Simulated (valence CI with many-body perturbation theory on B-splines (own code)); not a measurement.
## Rf II: one-electron terms

Computed by configuration interaction combined with many-body perturbation theory (CI+MBPT): three valence electrons over a frozen Dirac-Fock core [Rn] 5f14, a basis of 9 s, 9 p, 10 d, 8 f, 5 g, 3 h, 1 i functions for each j, with the one-electron correlation potential Σ1 (screened to all orders), the two-electron term Σ2, the three-electron term Σ3, Breit, model QED; selected single and double excitations, second order for the rest, scaled by the run's own slope (own B-spline code, finite nucleus).

With an open or low-lying d shell, typical errors are a few hundred cm⁻¹, and configurations can be misplaced against each other by 1,000 to 3,000.

These are the spectroscopic orbitals of the CI (the correlating ones are not listed), shaped by the core and the other valence electrons. h is the expectation value of the core's Dirac-Fock operator, without the valence repulsion; Σ1 is computed up to l = 3 at one energy for each symmetry, that of its lowest orbital but kept below the first core excitation, so for empty shells it is not the orbital's own correlation shift; Breit and QED include the response of the core.

```tsv
Orbital	h (hartree)	Σ1 (cm⁻¹)	Breit (cm⁻¹)	QED (cm⁻¹)	⟨r⟩ (bohr)
7s1/2	-1.104	-8219	164	216	3.146
8s1/2	-0.54492	-1757	50.7	62.1	6.768
9s1/2	-0.31735	-587	18.0	22.2	12.20
7p1/2	-0.87871	-5638	202	17.3	3.787
8p1/2	-0.44699	-1190	54.5	4.7	8.267
9p1/2	-0.27488	-496	23.6	2.1	14.02
7p3/2	-0.77301	-3365	57.4	16.4	4.414
8p3/2	-0.40853	-851	18.0	5.2	9.116
9p3/2	-0.2576	-378	10.7	2.5	14.91
6d3/2	-1.085	-11008	42.3	-73.7	2.445
7d3/2	-0.48434	-1164	12.0	-8.6	7.218
8d3/2	-0.2898	-466	5.6	-3.6	13.08
6d5/2	-1.05	-9026	-34.5	-47.9	2.578
7d5/2	-0.47312	-1027	-0.3	-5.6	7.424
8d5/2	-0.28494	-418	0.6	-2.3	13.32
6f5/2	-0.39236	-406	-0.8	-0.4	8.499
7f5/2	-0.25667	-266	-0.7	-0.4	14.39
6f7/2	-0.39196	-395	-1.5	-0.4	8.509
7f7/2	-0.25639	-257	-1.3	-0.3	14.40
5g7/2	-0.24306		0.0	0.0	13.39
5g9/2	-0.24306		0.0	0.0	13.39
```

Among the shells of the start configuration 6d1 7s2, Σ1 is largest in size for 6d3/2, where it is 4.6 % of h.

Lowest root of each symmetry, sizes in configuration state functions:

| J | Parity | Roots | Reference | Variational | Second order | Change by selected CI (cm⁻¹) | Change by second order (cm⁻¹) |
| --- | --- | --- | --- | --- | --- | --- | --- |
| 1/2 | even | 7 | 40 | 11733 | 36619 | -3387 | -6 |
| 3/2 | even | 10 | 63 | 17249 | 69437 | -3184 | -7 |
| 5/2 | even | 10 | 64 | 19056 | 92362 | -3133 | -7 |
| 7/2 | even | 7 | 44 | 16476 | 100409 | -2533 | -6 |
| 9/2 | even | 6 | 27 | 13890 | 96110 | -2710 | -7 |
| 11/2 | even | 2 | 8 | 9063 | 84581 | -5767 | -28 |
| 1/2 | odd | 8 | 33 | 10589 | 37252 | -4083 | -3 |
| 3/2 | odd | 11 | 53 | 15556 | 69260 | -2416 | -3 |
| 5/2 | odd | 11 | 53 | 17611 | 89927 | -2754 | -5 |
| 7/2 | odd | 6 | 40 | 14988 | 99419 | -3168 | -8 |
| 9/2 | odd | 3 | 20 | 11196 | 97987 | -2965 | -7 |

Time and hardware: the calculation behind this took 3.7 min (wall time) on one thread of Intel Xeon at 2.3 GHz. The host was shared with other jobs.
